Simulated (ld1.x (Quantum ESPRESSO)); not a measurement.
**Transferability test, TM potential for actinium**

ld1.x (Quantum ESPRESSO) 7.5 input, shortened:

```
&input
   title='Ac', zed=89., rel=1, dft='PBE', iswitch=3,
   config='[Rn] 5f-2 6d1.5 7s1.5 7p0'
 /
 &inputp
   pseudotype=2, tm=.true., lloc=0,
   nlcc=.false.
 /
4
6P  2  1   6.00   0.00  2.15  2.15  0.0
6D  3  2   1.50   0.00  3.50  3.50  0.0
5F  4  3  -2.00   0.45  2.95  2.95  0.0
7S  1  0   1.50   0.00  3.50  3.50  0.0
 &test
   configts(1)='6p6 6d1.5 7s1.5 7p0'
 /
```

Energies are relative to the spin-unpolarised reference configuration 6p6 6d1.5 7s1.5 7p0; without spin polarisation the order of configurations can differ from experiment. The frozen-core shift is the all-electron ΔE with the core orbitals held at their reference shape minus the fully relaxed ΔE.

```tsv
valence configuration	charge	ΔE all-electron (eV)	error AE − PS (meV)	frozen-core shift (meV)
6p6 6d1 7s2 7p0	0	-0.859	-1.6	-1.7
6p6 6d1 7s0 7p0	+2	16.650	+2.2	+5.4
6p6 6d1 7s1 7p1	0	1.981	-266	-1.1
6p6 6d2 7s1 7p0	0	0.886	-4.8	+1.9
6p5 6d1 7s2 7p0	+1	23.457	-135	+61
```

Task: What are ΔE and the potential's error for 6p6 6d1 7s1.5 7p0?

Result: ΔE = 1.679 eV all-electron; the error (AE − PS) is +0.3 meV.

Task: What are ΔE and the potential's error for 6p6 6d1 7s1 7p0?

Result: ΔE = 5.400 eV all-electron; the error (AE − PS) is +2.0 meV.

ld1.x printed “convergence not achieved” for 1 of the counted tests; its residual had stalled under 1e-8, short of the target of 1e-14. A variational frozen-core shift is positive and of second order in the change. This column holds negative values, so the frozen-core run of ld1.x carries numerical noise or an error of first order here, and the column gives no more than the rough size of the effect.

The run behind this took 5.3 s (wall time) on one thread (processor not recorded).
